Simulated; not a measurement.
Values are calculated unless marked as measured or tabulated.
Ionisation ladder of rutherfordium, from Rf to Rf12+. Each ion is in the ground configuration listed by NIST, and IE = E(next ion) - E(this ion). Code: a radial shooting solver on a logarithmic mesh with Libxc functionals. Model: Dirac Kohn-Sham, PBE, spin-unpolarised, spherical densities, finite nucleus; open shells fill j = l - 1/2 first; Fermi nuclear charge, rms radius 5.95 fm (estimated from 0.836 A^(1/3) + 0.57 fm).

| species | configuration | E (hartree) | IE, Delta-SCF (eV) | IE, NIST (eV) | kind | error (eV) |
|---|---|---|---|---|---|---|
| Rf | [Rn] 5f14 6d2 7s2 | -38713.0196 | 6.006 | 6.02 | theory | -0.014 |
| Rf+ | [Rn] 5f14 6d1 7s2 | -38712.7989 | 14.375 | 14.35 | theory | +0.025 |
| Rf2+ | [Rn] 5f14 7s2 | -38712.2706 | 24.066 | 23.84 | theory | +0.226 |
| Rf3+ | [Rn] 5f14 7s1 | -38711.3862 | 31.954 | 31.87 | theory | +0.084 |
| Rf4+ | [Rn] 5f14 | -38710.2119 | 63.803 | 64 | theory | -0.197 |
| Rf5+ | [Rn] 5f13 | -38707.8672 | 83.326 | 77 | theory | +6.326 |
| Rf6+ | [Rn] 5f12 | -38704.8050 | 103.93 | 102 | theory | +1.9 |
| Rf7+ | [Rn] 5f11 | -38700.9856 | 125.51 | 119 | theory | +6.5 |
| Rf8+ | [Rn] 5f10 | -38696.3731 | 148.00 | 146 | theory | +1.9 |
| Rf9+ | [Rn] 5f9 | -38690.9341 | 171.34 | 169 | theory | +2.3 |
| Rf10+ | [Rn] 5f8 | -38684.6375 | 195.47 | 193 | theory | +2.5 |
| Rf11+ | [Rn] 5f7 | -38677.4542 | 220.35 | 225 | theory | -4.6 |
| Rf12+ | [Rn] 5f6 | -38669.3564 | 250.24 | 244 | theory | +6.2 |

Reference values: NIST Atomic Spectra Database (exp. = measured, semi-emp. = semi-empirical, theory = theoretical value adopted there). The ionisation energy per charge of the ion left behind rises most, in proportion, at Rf4+ ([Rn] 5f14), from 7.988 to 12.761 eV. Spin polarisation and multiplet splitting are left out, so open shells lie too high by an amount that depends on their filling.

Beside tabulated values, note that spin-unpolarised runs miss the spin-polarisation part of the exchange energy of open shells.

Cost: 14 timed runs behind this took 0.17 to 2.9 s of wall time each (median 0.18 s), on one thread (processor not recorded).
